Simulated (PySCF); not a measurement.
Compound: Au(NCMe)(OAc), C4H6AuNO2 (singlet state).
SMILES: `CC#[N]->[Au][O]C(C)=O`

The closed-shell ground state was solved at several levels (PySCF, density fitting, gas phase). Isolated species at its PBE0-D3(BJ)/def2-SVP geometry, gas phase. Atoms past krypton carry effective core potentials; spin–orbit coupling is left out.

| level | basis functions | HOMO (eV) | LUMO (eV) | gap (eV) | dipole (D) |
| --- | --- | --- | --- | --- | --- |
| KT2/pcSseg-1 (def2-TZVP on Au) | 189 | -5.05 | -1.86 | 3.19 | 9.02 |
| PBE0/pcSseg-1 (def2-TZVP on Au) | 189 | -6.39 | -0.93 | 5.46 | 9.66 |

Problem. Estimate the row for CAM-B3LYP/def2-SVPD, a basis of 229 functions; the other rows only guide the guess.

Solution. HOMO -7.94 eV, LUMO 0.09 eV, gap 8.03 eV, dipole 9.97 D.

Problem. Over all these levels, which gives the widest orbital gap and which the narrowest?

Solution. CAM-B3LYP/def2-SVPD (range-separated hybrid) has the widest, 8.03 eV, and KT2/pcSseg-1 (def2-TZVP on Au) (GGA) the narrowest, 3.19 eV. Functional and basis both differ between the two, so the spread mixes both effects.

Problem. How far do the dipole and the HOMO energy spread over the levels?

Solution. The dipole runs from 9.02 to 9.97 D (mean 9.55 D) and the HOMO from -7.94 to -5.05 eV.

Wall times with 14 atoms in the input: KT2/pcSseg-1 Au:def2-TZVP NMR shielding, 38 s; PBE0/pcSseg-1 Au:def2-TZVP NMR shielding, 40 s; TDDFT CAM-B3LYP/def2-SVPD, 4.5 min. They ran on one thread of Arm Neoverse V1. This isn't a like-for-like benchmark. The hosts were shared, so the times are rough.
